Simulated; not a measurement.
Reactions of C₃H₇BFN, SMILES `CC(BN)=CF`.

Isolated molecules relaxed with PBE0-D4/def2-TZVP; ΔE leaves out vibrations. CBS: MP2 limit from def2 TZ/QZ plus the TZ coupled-cluster correction, frozen cores. This one scheme is used for every species. Double bonds are as drawn, so ΔE can hold a change between cis and trans. Functionals use def2-TZVPP. For Ge outer-core shells are correlated without core-valence functions, which leaves a few kJ/mol of doubt a bond. Scalar relativity is left out up to krypton. One conformer a species, not always the lowest.

```csv
reaction,PBE0-D4 (eV)
`C/C(BN)=C\F` + HCl → `NBCl` + `C/C=C\F`,-0.64
`C/C(BN)=C\F` + H₂O → `NBO` + `C/C=C\F`,-0.88
`C/C(BN)=C\F` + `[SH][GeH3]` → `NB[S][GeH3]` + `C/C=C\F`,-0.42
`C/C(BN)=C\F` + H₂ → `C/C=C\F` + `BN`,0.10
```

Q: Give the CCSD(T)/CBS values in the same order. (Best estimate.)

A: The calculation gave: -0.63, -0.87, -0.42, 0.09 eV.

Largest T1 diagnostic: 0.012, for `BN`.

Wall-clock times of runs on species here: PBE0-D4/def2-TZVP vibrational analysis (8 runs), 0.15 to 80 s each. They ran on 2 to 4 threads of Intel Xeon 6975P-C (where recorded). Some shared hosts; development build.
